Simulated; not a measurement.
Values are calculated unless marked as measured or tabulated.
Species: Lv I. Configuration: [Rn] 5f14 6d10 7s2 7p3 7d1 (a chosen configuration; the ground configuration is not known). Code: a radial shooting solver on a logarithmic mesh with Libxc functionals. Model: scalar-relativistic Kohn-Sham, Wu-Cohen GGA, spin-polarised, spherical densities, finite nucleus; open shells are filled with parallel spins first (spin-orbit coupling, left out, can overturn this in heavy ions); Fermi nuclear charge, rms radius 6.12 fm (estimated from 0.836 A^(1/3) + 0.57 fm).

Unscreened Slater integrals over Kohn-Sham orbitals (eV). They are taken over the spin-up orbitals.

F0(7d,7d): 3.3176
F2(7d,7d): 1.6214
F4(7d,7d): 1.0301
F0(7d,7p): 4.3599
F2(7d,7p): 1.3488
G1(7d,7p): 1.0244
G3(7d,7p): 0.63873
F0(7d,7s): 4.4696
G2(7d,7s): 0.17868
F0(7d,6d): 4.5227
F2(7d,6d): 0.53176
F4(7d,6d): 0.17760
G0(7d,6d): 0.075766
G2(7d,6d): 0.097850
G4(7d,6d): 0.081421
F0(7p,7p): 8.6077
F2(7p,7p): 4.7103
F0(7p,7s): 9.9108
G1(7p,7s): 4.8224
F0(7p,6d): 10.493
F2(7p,6d): 3.6129
G1(7p,6d): 1.5105
G3(7p,6d): 1.2391
F0(7s,7s): 12.559
F0(7s,6d): 14.173
G2(7s,6d): 4.7240
F0(6d,6d): 17.420
F2(6d,6d): 9.3591
F4(6d,6d): 6.3391

Derived for the open shells (J is the average intra-shell exchange parameter used in DFT+U). 7p: J = F2/5 = 0.9421 eV. 7d: Racah B = F2/49 - 5 F4/441 = 0.02141 eV, C = 35 F4/441 = 0.08175 eV, C/B = 3.82, F4/F2 = 0.635, J = (F2 + F4)/14 = 0.1894 eV.

The calculation behind this needed 0.41 s on one thread (processor not recorded).
